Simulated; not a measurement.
Series InMe2X: PBE0-D4/def2-SVP single points on relaxed structures, gas phase. Core potentials for I, In, Te, no spin–orbit coupling. Binding counts from free atoms in the multiplicity of their measured ground term, without zero-point energy. The structures are stationary points that may keep the symmetry of their start.

```csv
species,atoms,state,geometry,HOMO (eV),LUMO (eV),gap (eV),binding per atom (eV),point group (within 0.1 Å)
InMe2H (C2H7In),10,singlet,r2SCAN-D4/def2-SVP,-7.15,-1.17,5.99,3.35,C2
InMe2Br (C2H6BrIn),10,singlet,r2SCAN-D4/def2-SVP,-7.23,-1.22,6.01,3.44,–
InMe2F (C2H6FIn),10,singlet,B3LYP-D4/def2-SVP,-7.60,-0.92,6.68,3.55,–
InMe2I (C2H6IIn),10,singlet,PBE0-D4/def2-SVP,-6.85,-1.33,5.51,3.39,–
InMe2(PH2) (C2H8InP),12,singlet,PBE0-D4/def2-SVP,-6.53,-1.08,5.45,3.30,–
InMe2(NH2) (C2H8InN),12,singlet,r2SCAN-D4/def2-SVP,-6.30,-0.20,6.10,3.46,–
InMe2(TeMe) (C3H9InTe),14,singlet,PBE-D4/def2-SVP,-5.86,-1.00,4.86,3.51,–
InMe2(OiPr) (C5H13InO),20,singlet,PBE-D4/def2-SVP,-6.73,-0.77,5.96,3.89,–
```

Q: Estimate the rows for InMe2Cl (C2H6ClIn) (singlet, PBE0-D4/def2-SVP geometry); InMe2(OH) (C2H7InO) (singlet, PBE-D4/def2-SVP geometry); InMe2Ph (C8H11In) (singlet, PBE-D4/def2-SVP geometry).

A: 
| species | atoms | state | geometry | HOMO (eV) | LUMO (eV) | gap (eV) | binding per atom (eV) | point group (within 0.1 Å) |
| --- | --- | --- | --- | --- | --- | --- | --- | --- |
| InMe2Cl (C2H6ClIn) | 10 | singlet | PBE0-D4/def2-SVP | -7.44 | -1.10 | 6.34 | 3.48 | – |
| InMe2(OH) (C2H7InO) | 11 | singlet | PBE-D4/def2-SVP | -7.35 | -0.64 | 6.71 | 3.53 | – |
| InMe2Ph (C8H11In) | 20 | singlet | PBE-D4/def2-SVP | -7.04 | -1.19 | 5.85 | 4.49 | C2 |

The gap (eV) runs from 4.86 (InMe2(TeMe)) to 6.71 (InMe2(OH)).

Time and hardware: 34 of the runs behind this (inputs of 10 to 20 atoms) took 0.76 to 58 s of wall time each (median 5.2 s), on 2 to 4 threads of various AMD EPYC, Arm Neoverse and Intel Xeon processors. For example: PBE0-D4/def2-SVP single point (12 runs, 10 to 20 atoms), 0.76 to 6 s each; PBE-D4/def2-SVP relaxation (4 runs, 11 to 20 atoms), 7 to 44 s each. The times give a sense of scale, and aren't a controlled comparison. The hosts were shared with other jobs. The program was a development build.
